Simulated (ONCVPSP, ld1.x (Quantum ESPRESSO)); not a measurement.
Hardness and transferability of assorted potentials

Generated with ld1.x 7.5 (TM, RRKJ, ultrasoft, PAW), atompaw 4.2 or ONCVPSP 4.0.1. The cutoff is in Ry: for ld1.x and atompaw files where the sum of valence levels is converged to 10 mRy in a Bessel basis, for ONCV files where the hardest occupied wave has 1 mHa per electron of residual kinetic energy. The error is the largest all-electron minus pseudo excitation energy over each file’s own four to seven test configurations (ionisations up to +4, promotions, holes and added fractions of an electron), all of which were solved. The labels leave out finer settings (local radius, basis sizes, second energies), which also bear on the numbers. Spin-polarised tests are not counted. The rows are a selection from randomly drawn settings: files with unsolved tests, undetermined cutoffs or missed reference levels are left out.

| element | potential | cutoff (Ry) | largest error (meV) | bound ghosts |
| --- | --- | --- | --- | --- |
| S | ONCV, PBE, scalar-relativistic, rc 1.35/1.65 (sp), local s, core correction yes, reference 3s2 3p2.5, qcut 6/5.5, projectors 0/2 | 28 | +14 | none |
| Ar | ONCV, revPBE, scalar-relativistic, rc 1.25/1.25 (sp), local smoothed, core correction yes, reference 3s2 3p5.5, qcut 6.4/6.9, projectors 2/2 | 39 | +41 | none |
| Mn | ONCV, LDA (Perdew-Zunger), scalar-relativistic, rc 0.85/0.85/1.90 (spd), local smoothed, core correction yes, reference 3s2 3p6 3d5, qcut 6.9/10/8.5, projectors 2/2/1 | 318 | +890 | none |
| Co | ONCV, PBE, scalar-relativistic, rc 2.30/1.00/1.40/1.75 (spdf), local smoothed, core correction yes, reference 3p6 3d7 4s2, qcut 2.6/14.7/13/6.1, projectors 3/1/2/1 | 117 | +68 | none |

(1) Fill in the row for S: ultrasoft, PBEsol, scalar-relativistic, rc 1.40/1.90/1.80 (spd), local smoothed, core correction yes, reference 3s2 3p3.

(2) Fill in the row for Ra: ONCV, PBEsol, scalar-relativistic, rc 2.55/3.50/2.55 (spd), local d, core correction yes, reference 6s2 6p6 7s2, qcut 3.6/4.6/3.8, projectors 2/3/0.

(3) Fill in the row for Ne: ONCV, PBEsol, scalar-relativistic, rc 0.65/1.05/0.95 (spd), local smoothed, core correction yes, reference 2s2 2p6, qcut 12.5/12/9.6, projectors 2/2/2.

Answers

(1) cutoff 18 Ry, largest error +21 meV, bound ghosts: none.

(2) cutoff 10 Ry, largest error -16 meV, bound ghosts: none.

(3) cutoff 147 Ry, largest error +1045 meV, bound ghosts: none.

Run times: 7 timed runs behind this took 2.3 to 6.9 s of wall time each (median 3.8 s), on one thread (processor not recorded).
